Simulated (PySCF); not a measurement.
Changing a parent structure: photoacid generator cation

All values: TDDFT PBE0/def2-SVP, gas phase, PySCF SCF with an in-house response code, fitting set def2-universal-JFIT up to Ne and JKFIT beyond, grid level 1 (kernel 0), vertical, one conformer each, geometries GFN2-xTB; core orbitals frozen in the response, virtual orbitals above 1.5 Eh left out. The lowest 6 singlets were sought, and the brightest is taken among them. The runs took 2 to 60 CPU minutes each on shared server CPUs.

Some members have dark charge-transfer states, which this functional places too low. Spin-orbit coupling is left out, which matters for the heavier atoms here.

Parent: bis(4-tert-butylphenyl)iodonium ([C20H26I]+), SMILES CC(C)(C)c1ccc([I+]c2ccc(C(C)(C)C)cc2)cc1.

* HOMO-LUMO gap: 4.85 eV
* S1: 3.82 eV
* HOMO: -10.63 eV
* T1 (TDA): 3.45 eV
* LUMO: -5.77 eV

Question: One of these relatives shows the changes HOMO-LUMO gap -0.44 eV, S1 -0.45 eV, HOMO +0.32 eV, T1 (TDA) -0.40 eV, LUMO -0.12 eV against the parent. Which?
A. CC(C)(C)c1c(F)cc([I+]c2cc(F)c(C(C)(C)C)c(F)c2)cc1F
B. CC(C)(C)c1c([SiH3])cc([I+]c2cc([SiH3])c(C(C)(C)C)c([SiH3])c2)cc1[SiH3]
C. CC(C)(C)c1ccc([I+]c2ccc(C(C)(C)C)c(-c3ccncc3)c2)cc1
D. CSc1c(C(C)(C)C)ccc([I+]c2ccc(C(C)(C)C)cc2)c1B(C)C
E. CC(C)(C)c1c[c]([Sn]([CH3])([CH3])[CH3])c([I+]c2[c]([Sn]([CH3])([CH3])[CH3])cc(C(C)(C)C)c[c]2[Sn]([CH3])([CH3])[CH3])[c]([Sn]([CH3])([CH3])[CH3])c1
F. CC(C)(C)c1ccc([I+]c2ccc(C(C)(C)C)[c]([Sn]([CH3])([CH3])[CH3])c2)cc1
G. CC(C)(C)c1ccc([I+]c2ccc(C(C)(C)C)c(-c3cccs3)c2)cc1

Answer: B.

Question: Give the changes for all of them.

Answer: 
| relative | change of HOMO-LUMO gap / eV | change of S1 / eV | change of HOMO / eV | change of T1 (TDA) / eV | change of LUMO / eV |
| --- | --- | --- | --- | --- | --- |
| CC(C)(C)c1c([SiH3])cc([I+]c2cc([SiH3])c(C(C)(C)C)c([SiH3])c2)cc1[SiH3] | -0.44 | -0.45 | +0.32 | -0.40 | -0.12 |
| CC(C)(C)c1c[c]([Sn]([CH3])([CH3])[CH3])c([I+]c2[c]([Sn]([CH3])([CH3])[CH3])cc(C(C)(C)C)c[c]2[Sn]([CH3])([CH3])[CH3])[c]([Sn]([CH3])([CH3])[CH3])c1 | -0.26 | -0.38 | +0.88 | -0.36 | +0.61 |
| CC(C)(C)c1ccc([I+]c2ccc(C(C)(C)C)[c]([Sn]([CH3])([CH3])[CH3])c2)cc1 | -0.43 | -0.26 | +0.60 | -0.12 | +0.17 |
| CC(C)(C)c1ccc([I+]c2ccc(C(C)(C)C)c(-c3ccncc3)c2)cc1 | -1.24 | -0.71 | +1.13 | -0.36 | -0.12 |
| CC(C)(C)c1ccc([I+]c2ccc(C(C)(C)C)c(-c3cccs3)c2)cc1 | -1.43 | -1.02 | +1.39 | -0.72 | -0.04 |
| CC(C)(C)c1c(F)cc([I+]c2cc(F)c(C(C)(C)C)c(F)c2)cc1F | -0.33 | -0.35 | -0.30 | -0.16 | -0.63 |
| CSc1c(C(C)(C)C)ccc([I+]c2ccc(C(C)(C)C)cc2)c1B(C)C | -0.02 | -0.04 | +0.35 | +0.03 | +0.32 |

Hardware for the timed run behind this: 4 threads of Arm Neoverse V1. The host was shared with other jobs.
